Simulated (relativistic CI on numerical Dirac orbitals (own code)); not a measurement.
Computed by Dirac-Coulomb-Breit CI, orbitals from a KLI potential per configuration, model QED (radiative potential, 1s self-energy scaled to tabulated hydrogen-like ionisation energies), unscaled Slater integrals (own radial code, finite nucleus).

Configurations in the expansion (outside the closed core [Kr] 4d10 4f14): 5s2 5p6 5d10, 5s2 5p6 5d9 5f, 5s2 5p6 5d9 6s, 5s2 5p6 5d9 5g, 5s2 5p5 5d10 5f, 5s2 5p6 5d9 6p, 5s2 5p6 5d9 6d, 5s2 5p5 5d10 5g, 5s 5p6 5d10 5f, 5s2 5p5 5d10 6s, 5s2 5p6 5d9 7s, 5s2 5p6 5d9 6f, 5s2 5p6 5d9 7p, 5s2 5p5 5d10 6p, 5s 5p6 5d10 5g, 5s2 5p6 5d9 7d, 5s2 5p6 5d9 6g, 5s2 5p6 5d9 8s. Double excitations out of closed p, d and f shells are left out; levels of such configurations are missing from the list, as are those of other unlisted configurations, and high levels can miss mixing partners.

At this charge energies of transitions that change n are usually good to better than 1 %, and those within a shell (Δn = 0) to a few per cent.

Outline of the computed level scheme of Fm XXIII. Lowest level of each configuration: 5s2 5p6 5d10 1S_0 at 0.000 eV; 5s2 5p6 5d9 6s 3D_3 at 136.734 eV; 5s2 5p6 5d9 5f 3P°_0 at 141.183 eV; 5s2 5p6 5d9 6p 3P°_2 at 171.773 eV; 5s2 5p6 5d9 6d 3S_1 at 258.898 eV.

Some strong electric-dipole decays among the lowest 45 levels: 5s2 5p6 5d9 5f 1P°_1 → 5s2 5p6 5d10 1S_0 (6.8e+12 s⁻¹); 5s2 5p6 5d9 6p 1P°_1 → 5s2 5p6 5d10 1S_0 (1.3e+12 s⁻¹); 5s2 5p6 5d9 6p 3D°_1 → 5s2 5p6 5d10 1S_0 (7.6e+11 s⁻¹); 5s2 5p6 5d9 6d 3G_4 → 5s2 5p6 5d9 6p 3F°_3 (2.6e+11 s⁻¹); 5s2 5p6 5d9 6d 3D_2 → 5s2 5p6 5d9 6p 3P°_2 (2.1e+11 s⁻¹); 5s2 5p6 5d9 6d 3F_3 → 5s2 5p6 5d9 6p 3F°_3 (1.5e+11 s⁻¹); 5s2 5p6 5d9 6d 3G_5 → 5s2 5p6 5d9 5f 3H°_6 (1.4e+11 s⁻¹); 5s2 5p6 5d9 5f 3D°_1 → 5s2 5p6 5d10 1S_0 (1.3e+11 s⁻¹).

LS names give the leading component of a level, which can be under half, so a name can repeat, a term be missing and a line seem to break the LS rules.

Timing: the calculation behind this took 3.2 s on one thread of Arm Neoverse N1. The host was shared with other jobs, which can slow a run.
